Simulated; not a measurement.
Stretching the Cd1–H2 bond in CdH2 (SMILES [CdH2]) (multiplicity 1 held, fragments rigid). Energies count from the point at 1.681 Å.
Geometry at that point (charge 0, multiplicity 1):
```xyz
3

Cd     0.0000     0.0000     0.0000
H      0.0000     0.0000     1.6812
H      0.0000     0.0000    -1.6812
```

R- and RO- levels are restricted; in cc, def2 and unpolarised 6-31G sets they are followed outwards from rest. Active spaces are followed from a long bond inwards. Curves can end on different states.

Correlated levels freeze the cores.

Codes used: unnamed code (Gaussian basis) for Hartree–Fock, density functionals and correlated methods. Values without a source in brackets are computed. In def2 rows elements past Kr take small-core potentials, without spin–orbit coupling.

R-PBE/def2-TZVPP gives 401.8 kJ/mol for the energy at R = 5.380 Å.

Task: How do the other levels lie against it? Give each less PBE: R-r2SCAN/def2-TZVPP, R-wB97X-V/def2-TZVPP, R-MP2/def2-TZVPP, R-CCSD(T)/def2-TZVPP, SC-NEVPT2 on CASSCF(2,2)/def2-TZVPP, FIC-MRCISD+Q on CASSCF(2,2)/def2-TZVPP.

Result: R-r2SCAN/def2-TZVPP 36.7; R-wB97X-V/def2-TZVPP 160.0; R-MP2/def2-TZVPP 67.0; R-CCSD(T)/def2-TZVPP -169.3; SC-NEVPT2 on CASSCF(2,2)/def2-TZVPP -99.9; FIC-MRCISD+Q on CASSCF(2,2)/def2-TZVPP -89.6 kJ/mol. 3 of 6 lie above PBE; the widest gap is to R-CCSD(T)/def2-TZVPP. At this length CCSD(T) on a closed-shell reference has broken down (T1 = 0.12): its perturbative triples overshoot and take it well below both multireference levels, which is a failure of the method and not the bond's true energy.

Doubts at one or more of the structures used: a restricted determinant that unrestricted orbitals would lower (R-PBE/def2-TZVPP, R-r2SCAN/def2-TZVPP, R-wB97X-V/def2-TZVPP, R-MP2/def2-TZVPP, R-CCSD(T)/def2-TZVPP); other coupled-cluster roots lie near (R-CCSD(T)/def2-TZVPP); T1 above 0.05 (R-CCSD(T)/def2-TZVPP).

The program is a first-principles code.
